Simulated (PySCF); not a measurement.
Compound: cyclopropylboronic acid, C₃H₇BO₂.
SMILES: `OB(O)C1CC1`

A linear-response calculation (PySCF, def2-SVPD basis, gas phase, vertical, core orbitals frozen in the response) gave these numbers; the functional is withheld.

Orbital energies (eV): HOMO-3 -10.98, HOMO-2 -10.78, HOMO-1 -9.73, HOMO -9.70, LUMO 0.65, LUMO+1 1.57, LUMO+2 1.92.

```csv
state,E (eV),f,"main configurations (H = HOMO, L = LUMO)"
S1,7.72,0.0003,H-1→L (84%)
S2,7.74,0.018,H→L (85%)
S3,8.13,0.0000,H-2→L (81%)
S4,8.25,0.0004,"H→L+3 (77%), H→L+5 (16%)"
S5,8.41,0.0006,H→L+2 (74%)
S6,8.47,0.0003,"H-1→L+2 (72%), H-1→L+4 (10%)"
```

Triplets, Tamm–Dancoff:

| state | E (eV) | λ (nm) | main configurations (H = HOMO, L = LUMO) |
| --- | --- | --- | --- |
| T1 | 7.60 | 163.2 | H-1→L (69%) |
| T2 | 7.61 | 162.8 | H→L (54%), H-1→L+3 (22%), H-1→L+5 (10%) |
| T3 | 7.64 | 162.3 | H→L+3 (44%), H→L+5 (36%) |
| T4 | 7.66 | 161.9 | H-1→L+3 (37%), H→L (27%), H-1→L+5 (25%) |

Vertical ionisation energy by ΔSCF with the same functional: 10.62 eV. Mean static polarisability: 55.3 au.

Problem. Name the functional.
A. B3LYP
B. HF
C. PBE
D. CAM-B3LYP

Solution. D. CAM-B3LYP is range-separated, 19% exact exchange at short range and 65% at long range (ω = 0.33 bohr⁻¹). In this run −ε(HOMO) = 9.70 eV differs from the ΔSCF value by -0.91 eV, and S1 differs from the orbital gap of 10.35 eV by -2.62 eV. The ratio −ε(HOMO)/IP is 0.91. Small neutral molecules mostly give 0.85 to 0.93 with CAM-B3LYP, 0.5 to 0.7 with PBE, 0.67 to 0.83 with B3LYP; with Hartree–Fock the ratio is 1 or more (Koopmans' value less the relaxation energy is the ΔSCF value).

Computed, not measured: TDDFT CAM-B3LYP/def2-SVPD, vertical, gas phase, core orbitals frozen in the response (PySCF). One conformer (not necessarily the lowest) at the PBE0-D3(BJ)/def2-SVP geometry, without solvent, vibrations or thermal averaging.

Hardware: Intel Xeon Platinum 8488C, one thread (shared host). Cost: 2.7 min, 0.98 GiB resident at most.

Shape of the structure used: `[OH:1][B:2]([OH:3])[CH:4]1[CH2:5][CH2:6]1`: O1–B2–C4–C5 34°, H–O1–B2–O3 0°, H–O3–B2–O1 180°.
